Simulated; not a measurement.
M(OMe)3 with several metals: gap (eV) at several levels, gas phase, relaxed structures. Core potentials for Ce, Gd, Pr in the def2 sets, no spin–orbit coupling. HOMO and LUMO are taken over both spins. With an open 4f shell the SCF may have ended above the lowest state. The structures are stationary points that may keep the symmetry of their start.

```json
{"species": "Ce(OMe)3 (C3H9CeO3)", "state": "doublet", "geometry": "PBE-D4/def2-SVP", "PBE-D4/def2-SVP": "0.34", "PBE-D4/def2-TZVP": "0.43", "r2SCAN-D4/def2-TZVP": "1.06", "PBE0-D4/def2-SVP": "3.91", "PBE0-D4/def2-TZVP": "4.06"}
{"species": "Pr(OMe)3 (C3H9O3Pr)", "state": "triplet", "geometry": "r2SCAN-D4/def2-SVP", "PBE-D4/def2-SVP": "0.52", "PBE-D4/def2-TZVP": "0.55", "r2SCAN-D4/def2-TZVP": "1.36", "PBE0-D4/def2-SVP": "5.19", "PBE0-D4/def2-TZVP": "5.34"}
{"species": "Gd(OMe)3 (C3H9GdO3)", "state": "octet", "geometry": "r2SCAN-D4/def2-SVP", "PBE-D4/def2-SVP": "2.89", "PBE-D4/def2-TZVP": "2.90", "r2SCAN-D4/def2-TZVP": "3.77", "PBE0-D4/def2-SVP": "5.20", "PBE0-D4/def2-TZVP": "5.28"}
```

Over the 3 species that have every level, the mean is 1.25 at PBE-D4/def2-SVP, 1.29 at PBE-D4/def2-TZVP, 2.07 at r2SCAN-D4/def2-TZVP, 4.76 at PBE0-D4/def2-SVP, 4.89 at PBE0-D4/def2-TZVP. Orbital gaps grow with the share of exact exchange and aren't one observable across functionals.

Cost: 21 timed runs behind this (inputs of 16 atoms) took 6.5 s to 12 min of wall time each (median 43 s), on 4 threads of various Arm Neoverse and Intel Xeon processors. Of these: PBE-D4/def2-SVP single point (3 runs), 6.5 to 31 s each; r2SCAN-D4/def2-SVP relaxation (2 runs), 2.4 to 12 min each. This isn't a like-for-like benchmark. The hosts were shared with other jobs. The program was a development build.
